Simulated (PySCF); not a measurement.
## Substituent effects on chemical shifts

Parent skeleton `[CH2:1]=[CH:2][SiH:3]([NH2:4])[F:5]`; one hydrogen on atom 2 is replaced by X. Hydrogens on one atom are averaged.

PySCF 2.14 calculation with structure optimised with GFN2-xTB and PBE0/pcSseg-1 with gauge-including orbitals; a single conformation, non-relativistic, fast rotation and ring inversion assumed for equivalent nuclei, gas phase.

Referencing at the same level of theory: $^{13}$C (186.93 ppm) and $^{29}$Si (349.16 ppm) and $^{1}$H (31.72 ppm) vs TMS; $^{15}$N (267.73 ppm) vs NH3; $^{19}$F (170.95 ppm) against CFCl3.

(1) Give δ (ppm) for X = vinyl, CH2CF3, N-pyrrolidinyl, CF3, CH2SiH3, CHF2, CH2NH2, N-pyrrolyl, N=CH2.

(2) Which position responds most, and to which substituents?

## Answers

(1) 
```csv
X,SMILES,C1,C2,Si3,N4,F5,H(C1),H(Si3)
vinyl,C=CC(=C)[Si@H](N)F,140.2,152.5,-14.7,28.0,-192.5,6.14,5.68
CH2CF3,C=C(CC(F)(F)F)[Si@@H](N)F,144.8,145.6,-15.9,27.2,-180.9,6.49,5.38
N-pyrrolidinyl,C=C(N1CCCC1)[Si@H](N)F,93.5,154.4,-14.8,17.4,-189.2,4.02,5.44
CF3,C=C([Si@@H](N)F)C(F)(F)F,140.5,144.0,-17.9,28.3,-191.8,6.67,5.57
CH2SiH3,C=C(C[SiH3])[Si@H](N)F,134.4,152.9,-18.2,16.6,-189.0,5.96,5.53
CHF2,C=C(C(F)F)[Si@H](N)F,139.8,150.9,-16.7,29.8,-191.7,6.33,5.66
CH2NH2,C=C(CN)[Si@H](N)F,130.5,161.0,-13.1,24.6,-181.8,6.30,5.31
N-pyrrolyl,C=C(n1cccc1)[Si@@H](N)F,116.6,150.1,-23.1,27.5,-187.7,5.74,5.76
N=CH2,C=NC(=C)[Si@H](N)F,107.4,166.4,-18.2,27.1,-174.4,4.74,5.28
```

(2) C1: from 93.5 ppm with N-pyrrolidinyl to 144.8 ppm with CH2CF3.

Unscaled 19F shifts against computed CFCl3 carry errors that often reach 10 to 50 ppm. Experimental scales use liquid or dissolved standards, which lie at an offset from isolated NH3 (liquid NH3: subtract about 20 ppm).

Cost: 9 timed runs behind this (PBE0/pcSseg-1 NMR shielding; inputs of 14 to 23 atoms) took 38 to 70 s of wall time each (median 50 s), on one thread of Arm Neoverse N1 or Arm Neoverse V2. The hosts were shared with other jobs.
